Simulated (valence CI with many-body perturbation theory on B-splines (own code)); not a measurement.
Hyperfine factors and g values of Ra⁶⁷⁺

Calculated by relativistic CI+MBPT: three valence electrons over a frozen Dirac-Fock core [Ar], a basis of 7 s, 7 p, 8 d, 6 f, 4 g, 1 h functions for each j, with the one-electron correlation potential Σ1 (screened to all orders), the two-electron term Σ2, the three-electron term Σ3, Breit, model QED; selected single and double excitations, second order for the rest, scaled by the run's own slope (own B-spline code, finite nucleus).

The last digits are not significant, and no measured levels were compared; by estimate large intervals hold to a few tenths of a per cent, small ones and those within an open d or f shell to about a per cent. Excitations out of the core, of the other parity, are not computed and may begin above about 293 eV (a cautious bound); beyond it only levels of the ground parity were kept, without lifetimes. Only levels of the ground parity were solved; by the run's estimate the other parity begins above the list, which can be wrong where configurations are misplaced.

A/g_I is the dipole constant over the nuclear g factor μ/I (μ in nuclear magnetons, uniformly magnetised nucleus), B/Q the quadrupole constant per barn. Both hold the static response of the core; the bare values leave it out. Large factors of s and p1/2 electrons are usually good to 5 to 10 %; those of open d and f shells near neutrality can be off by tens of per cent, and small factors of p3/2, d and f electrons come from cancelling terms and can be off by a factor of two or in sign, in half-filled shells by more. B is blank for J = 1/2, where it vanishes, and for nearly pure S terms. Energies count from the lowest level.

Levels are named by their leading jj configuration (3d3/2^4 stands for four electrons in 3d with j = 3/2), which in mixed levels can hold well under half, so a name can repeat and another be missing. Letters in brackets count levels of one name in rising energy.

| Level | E (Ry) | g | A/g_I (MHz) | A/g_I bare | B/Q (MHz/b) | B/Q bare |
| --- | --- | --- | --- | --- | --- | --- |
| (3d3/2^3) J=3/2 | 0.000 | 0.745 | 203000 | 202000 | -136000 | -137000 |
| (3d3/2^2 3d5/2) J=5/2 [a] | 11.519 | 1.051 | 114000 | 115000 | -73000 | -73600 |
| (3d3/2^2 3d5/2) J=3/2 | 12.069 | 1.143 | 91400 | 92500 | -18500 | -18600 |
| (3d3/2^2 3d5/2) J=9/2 | 12.341 | 1.015 | 130000 | 131000 | 152000 | 152000 |
| (3d3/2^2 3d5/2) J=7/2 | 12.437 | 1.021 | 126000 | 127000 | 63100 | 63300 |
| (3d3/2^2 3d5/2) J=1/2 | 12.566 | 1.763 | -94700 | -90400 |  |  |
| (3d3/2^2 3d5/2) J=5/2 [b] | 14.848 | 1.194 | 78000 | 79300 | 237000 | 238000 |
| (3d3/2 3d5/2^2) J=7/2 [a] | 23.788 | 1.127 | 89300 | 90300 | -26000 | -26300 |
| (3d3/2 3d5/2^2) J=9/2 | 24.216 | 1.119 | 96500 | 97500 | 36600 | 36500 |
| (3d3/2 3d5/2^2) J=3/2 [a] | 24.747 | 1.083 | 111000 | 112000 | -127000 | -128000 |
| (3d3/2 3d5/2^2) J=1/2 | 25.017 | 1.541 | -47400 | -44400 |  |  |
| (3d3/2 3d5/2^2) J=11/2 | 25.028 | 1.073 | 110000 | 110000 | 270000 | 271000 |
| (3d3/2 3d5/2^2) J=5/2 [a] | 25.077 | 1.317 | 27200 | 29100 | 133000 | 134000 |
| (3d3/2 3d5/2^2) J=7/2 [b] | 25.926 | 1.069 | 114000 | 114000 | 52300 | 52800 |
| (3d3/2 3d5/2^2) J=5/2 [b] | 26.014 | 1.070 | 117000 | 117000 | -42300 | -42600 |
| (3d3/2 3d5/2^2) J=3/2 [b] | 27.949 | 0.845 | 186000 | 186000 | 181000 | 182000 |
| (3d5/2^3) J=9/2 | 36.535 | 1.166 | 76500 | 77700 | 10300 | 10400 |
| (3d5/2^3) J=3/2 | 37.834 | 1.160 | 77400 | 78600 | 3960 | 3950 |
| (3d5/2^3) J=5/2 | 38.746 | 1.167 | 76600 | 77800 | 9840 | 9900 |

Run time: the run behind this took 13 s of wall time on one thread of Intel Xeon at 2.3 GHz. The host was shared with other jobs, which can slow a run.
